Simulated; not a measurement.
Values are calculated unless marked as measured or tabulated.
The silicon ion Si13+, configuration 1s1. Level of theory: Dirac Kohn-Sham, BLYP, spin-unpolarised, spherical densities, finite nucleus; Fermi nuclear charge, rms radius 3.1224 fm (a radial shooting solver on a logarithmic mesh with Libxc functionals).

Normalised radial functions P(r) = r R(r) (large component), r in bohr:

```
   r/bohr * 1s1/2 (the largest magnitude, 2.74, reaches the edge; | marks zero)
 0.004173 |       *
 0.004485 |        *
 0.004858 |         *
 0.005221 |         *
 0.005656 |          *
 0.006078 |           *
 0.006584 |            *
 0.007075 |             *
 0.007665 |              *
 0.008237 |               *
 0.008923 |                *
 0.009589 |                 *
  0.01031 |                  *
  0.01116 |                   *
    0.012 |                    *
    0.013 |                      *
  0.01397 |                       *
  0.01513 |                         *
  0.01626 |                          *
  0.01761 |                            *
  0.01893 |                              *
   0.0205 |                               *
  0.02204 |                                 *
  0.02387 |                                   *
  0.02565 |                                     *
  0.02757 |                                      *
  0.02986 |                                        *
  0.03209 |                                          *
  0.03477 |                                            *
  0.03736 |                                              *
  0.04047 |                                               *
  0.04349 |                                                 *
  0.04712 |                                                  *
  0.05063 |                                                   *
  0.05485 |                                                    *
  0.05895 |                                                     *
  0.06335 |                                                      *
  0.06862 |                                                      *
  0.07375 |                                                      *
  0.07989 |                                                      *
  0.08585 |                                                     *
    0.093 |                                                    *
  0.09995 |                                                   *
   0.1083 |                                                 *
   0.1164 |                                               *
    0.126 |                                            *
   0.1355 |                                          *
   0.1467 |                                      *
   0.1577 |                                   *
   0.1695 |                                *
   0.1836 |                             *
   0.1973 |                         *
   0.2137 |                      *
   0.2297 |                  *
   0.2488 |               *
   0.2674 |            *
   0.2896 |          *
   0.3113 |        *
   0.3372 |     *
   0.3624 |    *
   0.3925 |   *
   0.4218 |  *
```

1s1/2: eigenvalue -2560.2 eV, 0 radial nodes, <r> = 0.107 bohr, 90 % of the charge inside 0.191 bohr.

Timing: the calculation behind this took 0.02 s on one thread (processor not recorded).
